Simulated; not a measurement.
Values are calculated unless marked as measured or tabulated.
Q: These are the eigenvalues of the occupied orbitals of an atom or ion with whole-number occupations (eV). Code: a radial shooting solver on a logarithmic mesh with Libxc functionals. Model: scalar-relativistic Kohn-Sham, LDA (Slater exchange, VWN5 correlation), spin-polarised, spherical densities, finite nucleus; Fermi nuclear charge, rms radius of each element as measured or else 0.836 A^(1/3) + 0.57 fm.

1s up: -98499.13
1s down: -98499.09
2s up: -17958.44
2s down: -17958.28
2p up: -15244.95
2p down: -15244.80
3s up: -4421.015
3s down: -4420.913
3p up: -3653.380
3p down: -3653.272
3d up: -2914.786
3d down: -2914.648
4s up: -1069.923
4s down: -1069.740
4p up: -818.3737
4p down: -818.1876
4d up: -541.3669
4d down: -541.1536
4f up: -239.2071
4f down: -238.9666
5s up: -223.2330
5s down: -222.4385
5p up: -149.0715
5p down: -148.1849
5d up: -66.6006
5d down: -65.6452
6s up: -38.3982
6s down: -37.5029
6p up: -21.9570
6p down: -21.1548
7p up: -5.4973

Which element is it, and in what charge state? The configuration may be excited. Open shells, if any, are filled with parallel spins first.

A: Z = 86, radon, charge +1: Rn+ in [Xe] 4f14 5d9 6s2 6p5 7p1. The list shows which subshells hold electrons but not how many an open one holds; the 1s level, -3619.8 hartree, gives Z - s = 85.1 by -(Z - s)^2/2, which with screening and relativity narrows Z to a few neighbours, and the depths of the outer levels then fix element, charge and occupations together.

Cost: the calculation behind this took 0.31 s (wall time) on one thread (processor not recorded).
